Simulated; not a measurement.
C$_{3}$H$_{9}$AsBNZn (`CB1[CH2][Zn][N](C)[AsH]1`) at its PBE0-D4/def2-TZVP geometry, where that method's forces vanish. Charge 0, multiplicity 1.

```xyz
16

C    -2.5465    0.5426   -0.4614
B    -0.9848    0.7061   -0.4506
C    -0.2925    2.0129   -0.0665
Zn    0.9673    0.9271    1.0413
N     1.5780   -0.6424    0.3016
C     2.5657   -1.6651    0.5059
As    0.1410   -1.0092   -0.8347
H    -2.9714    1.1684   -1.2554
H    -2.9099   -0.4773   -0.6021
H    -2.9702    0.9278    0.4737
H    -0.8852    2.8435    0.3070
H     0.5270    2.3609   -0.7072
H     3.4435   -1.2476    1.0084
H     2.9070   -2.0862   -0.4494
H     2.2081   -2.5057    1.1190
H    -0.7770   -1.8558    0.0704
```

(1) What forces (eV/Å) does ωB97M-V/def2-TZVPP give on these atoms? (An estimate is asked.)

Results:

(1) The program gave:
```
C1  -0.122  0.002  0.011
B2   0.015 -0.048 -0.036
C3   0.074  0.111  0.127
Zn4 -0.005 -0.024 -0.101
N5  -0.181  0.250  0.136
C6   0.256 -0.233  0.029
As7 -0.106 -0.100 -0.098
H8   0.039 -0.042  0.057
H9   0.031  0.069  0.009
H10  0.027 -0.026 -0.063
H11  0.028 -0.066 -0.061
H12 -0.062 -0.032  0.024
H13 -0.063 -0.053 -0.042
H14 -0.027  0.031  0.075
H15  0.021  0.075 -0.052
H16  0.076  0.086 -0.017
```

Wall times of runs on this molecule (16 atoms): PBE0-D4/def2-TZVPP single point, 17 s; B97M-V/def2-TZVPP single point, 18 s; wB97M-V/def2-TZVPP single point, 30 s; PBE0-D4/def2-TZVP relaxation, 2.4 min; PBE0-D4/def2-TZVP vibrational analysis, 4.4 min. They ran on one NVIDIA H100 GPU, with 2 threads of AMD EPYC 7R13. The hosts and some GPUs were shared with other jobs. The program was a development build.
